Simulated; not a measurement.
The numbers below are computed, except where a source is named.
Charge is removed step by step from the 6p down level of neutral plutonium, starting from [Hg] 5f6 6p(up 3, down 3) 7s2. Level of theory: scalar-relativistic Kohn-Sham, PBEsol, spin-polarised, spherical densities, point nucleus; open shells are filled with parallel spins first (spin-orbit coupling, left out, can overturn this in heavy ions) (a radial shooting solver on a logarithmic mesh with Libxc functionals).

removed (e)  E - E(0) (eV)  eigenvalue (eV)  E minus straight line (eV)
0                    0.000          -20.800                       0.000
0.1                  2.117          -21.623                      -0.394
0.2                  4.317          -22.465                      -0.705
0.3                  6.602          -23.326                      -0.931
0.4                  8.974          -24.203                      -1.069
0.5                 11.435          -25.094                      -1.120
0.6                 13.985          -25.999                      -1.080
0.7                 16.627          -26.916                      -0.950
0.8                 19.360          -27.844                      -0.727
0.9                 22.187          -28.784                      -0.411
1                   25.109          -29.733                       0.000

Removing the whole electron costs 25.109 eV by Delta-SCF, against 20.800 eV from minus the eigenvalue at the starting occupation. Slater's transition state (half an electron removed) gives 25.094 eV. Integrating minus the eigenvalue over the occupation (Janak's theorem) gives 25.151 eV. In this scalar-relativistic scheme the density is built from large components alone, so the theorem holds only approximately. The mean slope of the eigenvalue, de/dn, is 8.93 eV per electron.

Time and hardware: 11 timed runs behind this needed 0.36 to 0.39 s of wall time each (median 0.37 s), on one thread (processor not recorded).
